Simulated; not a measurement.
Species: Th IV. Configuration: [Rn] 5f1.

Method: non-relativistic Kohn-Sham, BP86, spin-polarised, spherical densities, point nucleus; open shells are filled with parallel spins first (spin-orbit coupling, left out, can overturn this in heavy ions); relativity is left out, which matters for an element this heavy; computed with a radial shooting solver on a logarithmic mesh with Libxc functionals.

Energy parts (eV):
total: -663000.76
kinetic: 662861.10
electron-nucleus: -1571021.57
Hartree: 256632.90
exchange-correlation: -11473.19

Orbitals (lengths in bohr, moments of r in powers of bohr):
| orbital | occ. | eigenvalue (eV) | <1/r> |
|---|---|---|---|
| 1s down | 1 | -95989.38 | 89.45 |
| 1s up | 1 | -95989.38 | 89.45 |
| 2s up | 1 | -16579.48 | 21.19 |
| 2s down | 1 | -16579.48 | 21.19 |
| 2p up | 3 | -16027.86 | 21.23 |
| 2p down | 3 | -16027.86 | 21.23 |
| 3s up | 1 | -4156.448 | 8.322 |
| 3s down | 1 | -4156.338 | 8.322 |
| 3p up | 3 | -3888.040 | 8.285 |
| 3p down | 3 | -3887.940 | 8.285 |
| 3d up | 5 | -3386.401 | 8.233 |
| 3d down | 5 | -3386.329 | 8.233 |
| 4s up | 1 | -1046.531 | 3.747 |
| 4s down | 1 | -1046.490 | 3.747 |
| 4p up | 3 | -923.8456 | 3.669 |
| 4p down | 3 | -923.8016 | 3.669 |
| 4d up | 5 | -695.4732 | 3.514 |
| 4d down | 5 | -695.4199 | 3.514 |
| 4f up | 7 | -380.4358 | 3.265 |
| 4f down | 7 | -380.3495 | 3.265 |
| 5s up | 1 | -242.3085 | 1.716 |
| 5s down | 1 | -241.8783 | 1.718 |
| 5p up | 3 | -195.9070 | 1.625 |
| 5p down | 3 | -195.4387 | 1.627 |
| 5d up | 5 | -115.5832 | 1.420 |
| 5d down | 5 | -115.0356 | 1.422 |
| 6s up | 1 | -55.0961 | 0.7423 |
| 6s down | 1 | -54.6212 | 0.7397 |
| 6p up | 3 | -41.9772 | 0.6632 |
| 6p down | 3 | -41.5836 | 0.6602 |
| 5f up | 1 | -28.5837 | 0.9351 |
| 5f down | 0 | -28.0087 | 0.9323 |
| 6d up | 0 | -22.8485 | 0.4974 |
| 6d down | 0 | -22.6266 | 0.4941 |
| 7s up | 0 | -18.5432 | 0.3421 |
| 7s down | 0 | -18.4381 | 0.3405 |

The highest occupied level is 5f up at -28.584 eV. Summed over all electrons, <r^2> = 55.25 bohr^2, which gives a Langevin (diamagnetic) susceptibility term of -43.8 x 10^-6 cm^3/mol.

The calculation behind this took 0.27 s on one thread (processor not recorded).
